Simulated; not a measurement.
Reactions of CH8AlClSi2 (`[SiH3][CH2][AlH][SiH2]Cl`).

Isolated molecules relaxed with PBE0-D4/def2-TZVP; ΔE leaves out vibrations. CCSD(T)/CBS adds triple-zeta CCSD(T) − MP2 to the extrapolated MP2 energy (def2 sets, frozen cores). This one scheme is used for every species. Double bonds are as drawn, so ΔE can hold a change between cis and trans. Functionals use def2-TZVPP. Scalar relativity is left out up to krypton. One conformer a species, not always the lowest. Close contacts that the SMILES don't draw, and that count in the energies: Cl···Al 2.50 Å in `[SiH3][CH2][AlH][SiH2]Cl`.

```tsv
reaction	r2SCAN-D4 (kJ/mol)	CCSD(T)/CBS(def2) (kJ/mol)
`[SiH3][CH2][AlH][SiH2]Cl` + H–F → `FC[SiH3]` + `[AlH2][SiH2]Cl`	132	137
`[SiH3][CH2][AlH][SiH2]Cl` + `CC(=O)O` → `CC(=O)O[SiH2]Cl` + `[AlH2][CH2][SiH3]`	-77	-87
`[SiH3][CH2][AlH][SiH2]Cl` + `N[CH2][ZnH]` → `N[CH]([SiH3])[ZnH]` + `[CH3][AlH][SiH2]Cl`	15	14
`[SiH3][CH2][AlH][SiH2]Cl` + `C=C[SiH2][SiH2]O` → `O[SiH2][SiH2][SiH2]Cl` + `C=[CH][AlH][CH2][SiH3]`	-14	-15
`[SiH3][CH2][AlH][SiH2]Cl` + PH₃ → `P[SiH2]Cl` + `[AlH2][CH2][SiH3]`	-14	-18
`[SiH3][CH2][AlH][SiH2]Cl` + `C=CCO` → `C=CCO[SiH3]` + `[CH3][AlH][SiH2]Cl`	-68	-74
`[SiH3][CH2][AlH][SiH2]Cl` + `O[SiH](O)S` → `O[SiH](O)S[SiH2]Cl` + `[AlH2][CH2][SiH3]`	-64	-69
`[SiH3][CH2][AlH][SiH2]Cl` + `N/C(O)=C\O` → `[NH2][AlH][CH2][SiH3]` + `O/C=C(\O)[SiH2]Cl`	-158	-166
`[SiH3][CH2][AlH][SiH2]Cl` + `BN` → `BN[SiH2]Cl` + `[AlH2][CH2][SiH3]`	-38	-49
`[SiH3][CH2][AlH][SiH2]Cl` + `OC(F)(F)F` → `FC(F)(F)O[SiH3]` + `[CH3][AlH][SiH2]Cl`	-69	-75
```

Largest T1 diagnostic: 0.015, for `CC(=O)O`.

Wall times of runs on species here (2 to 14 atoms): PBE0-D4/def2-TZVPP single point (26 runs), 0.15 to 15 s each on 2 to 4 threads; PBE0-D4/def2-TZVP vibrational analysis (20 runs), 1.2 s to 5.8 min each on 2 to 4 threads, plus one NVIDIA H100 GPU for one of the runs. They ran on various AMD EPYC, Arm Neoverse and Intel Xeon processors (where recorded). Some hosts and some GPUs were shared, and the program was a development build.
